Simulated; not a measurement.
Geometry optimisation, RKS BHLYP-D4/STO-3G.

Input:

```yaml
crystal:
  periodic: [false, false, false]
  atoms:
    - { symbol: Si, position_ang: [0.0, 0.0, 0.0] }
    - { symbol: O, position_ang: [0.0, 0.0, 1.68] }
    - { symbol: C, position_ang: [-1.1112, -0.3437, 2.4945] }
    - { symbol: H, position_ang: [-1.814, -0.9775, 1.9143] }
    - { symbol: H, position_ang: [-0.7584, -0.9037, 3.3856] }
    - { symbol: H, position_ang: [-1.6313, 0.5809, 2.8212] }
    - { symbol: O, position_ang: [1.5842, 0.0, -0.5594] }
    - { symbol: Si, position_ang: [2.4906, -1.3762, -0.8866] }
    - { symbol: H, position_ang: [1.6598, -2.3521, -1.5857] }
    - { symbol: H, position_ang: [3.6318, -1.0202, -1.7249] }
    - { symbol: H, position_ang: [2.9691, -1.9538, 0.366] }
    - { symbol: O, position_ang: [-0.7913, 1.3709, -0.5594] }
    - { symbol: Si, position_ang: [-2.4002, 1.4263, -1.0396] }
    - { symbol: H, position_ang: [-3.2124, 0.6421, -0.1138] }
    - { symbol: H, position_ang: [-2.862, 2.8114, -1.0378] }
    - { symbol: H, position_ang: [-2.5267, 0.8736, -2.385] }
    - { symbol: O, position_ang: [-0.7913, -1.3709, -0.5594] }
    - { symbol: Si, position_ang: [-1.673, -2.4329, 0.3983] }
    - { symbol: H, position_ang: [-1.2634, -2.287, 1.792] }
    - { symbol: H, position_ang: [-3.0964, -2.1323, 0.2761] }
    - { symbol: H, position_ang: [-1.4264, -3.8036, -0.0398] }
basis:
  gaussian: { orbitals: STO-3G }
hamiltonian:
  xc: { name: BHLYP }
  dispersion: d4
relax:
  f_tol: 0.02
  max_steps: 40
```

Launched with:

```bash
$ dft run input.yaml --threads 1 --pin off --max-ram 2048MiB --backend cpu --events-out ev --progress --plain --runs-dir out
```

Task: Where does it end, and by what steps?

Result: It did not converge within its limit. The force dipped under the threshold on the way, but the program's further checks kept it going. Limits of this set-up: minimal basis. After 39 steps the energy has fallen by 1.791 eV; H19 moved furthest, 2.88 Å.

```json
{"step": "0", "energy less start (eV)": "0.0000", "largest force component (eV/Å)": "2.428", "accepted": "yes"}
{"step": "2", "energy less start (eV)": "-1.2316", "largest force component (eV/Å)": "0.584", "accepted": "yes"}
{"step": "4", "energy less start (eV)": "-1.5652", "largest force component (eV/Å)": "0.391", "accepted": "yes"}
{"step": "6", "energy less start (eV)": "-1.6528", "largest force component (eV/Å)": "0.132", "accepted": "yes"}
{"step": "8", "energy less start (eV)": "-1.6672", "largest force component (eV/Å)": "0.599", "accepted": "no"}
{"step": "10", "energy less start (eV)": "-1.6842", "largest force component (eV/Å)": "0.084", "accepted": "yes"}
{"step": "12", "energy less start (eV)": "-1.6946", "largest force component (eV/Å)": "0.174", "accepted": "yes"}
{"step": "14", "energy less start (eV)": "-1.7041", "largest force component (eV/Å)": "0.247", "accepted": "yes"}
{"step": "16", "energy less start (eV)": "-1.6874", "largest force component (eV/Å)": "0.731", "accepted": "no"}
{"step": "18", "energy less start (eV)": "-1.7164", "largest force component (eV/Å)": "0.082", "accepted": "yes"}
{"step": "20", "energy less start (eV)": "-1.7202", "largest force component (eV/Å)": "0.060", "accepted": "yes"}
{"step": "22", "energy less start (eV)": "-1.7242", "largest force component (eV/Å)": "0.123", "accepted": "yes"}
{"step": "24", "energy less start (eV)": "-1.7294", "largest force component (eV/Å)": "0.022", "accepted": "yes"}
{"step": "26", "energy less start (eV)": "-1.7352", "largest force component (eV/Å)": "0.146", "accepted": "yes"}
{"step": "28", "energy less start (eV)": "-1.7442", "largest force component (eV/Å)": "0.309", "accepted": "yes"}
{"step": "30", "energy less start (eV)": "-1.7616", "largest force component (eV/Å)": "0.059", "accepted": "yes"}
{"step": "32", "energy less start (eV)": "-1.7738", "largest force component (eV/Å)": "0.115", "accepted": "yes"}
{"step": "34", "energy less start (eV)": "-1.7820", "largest force component (eV/Å)": "0.266", "accepted": "yes"}
{"step": "36", "energy less start (eV)": "-1.7885", "largest force component (eV/Å)": "0.036", "accepted": "yes"}
{"step": "38", "energy less start (eV)": "-1.7905", "largest force component (eV/Å)": "0.070", "accepted": "yes"}
{"step": "39", "energy less start (eV)": "-1.7913", "largest force component (eV/Å)": "0.063", "accepted": "yes"}
```

```xyz
21
Properties=species:S:1:pos:R:3
Si -0.395 -0.397 -0.071
O 0.075 -0.628 1.524
C -0.808 -0.049 2.498
H -1.798 -0.537 2.522
H -0.357 -0.171 3.493
H -0.977 1.030 2.338
O 0.926 -0.839 -0.931
Si 2.405 -1.147 -0.217
H 2.352 -2.305 0.630
H 3.326 -1.400 -1.285
H 2.878 -0.029 0.550
O -0.841 1.155 -0.345
Si -2.333 1.539 -0.994
H -3.407 1.138 -0.130
H -2.361 2.965 -1.127
H -2.532 0.951 -2.287
O -1.706 -1.291 -0.485
Si -1.829 -2.945 -0.300
H -0.616 -3.615 -0.683
H -2.118 -3.279 1.069
H -2.905 -3.396 -1.132
```

Run time: 4.9 min on 1 thread of AMD EPYC 7R43 64-Core Processor (Zen 3), with other jobs on the host, peak memory 0.25 GiB.
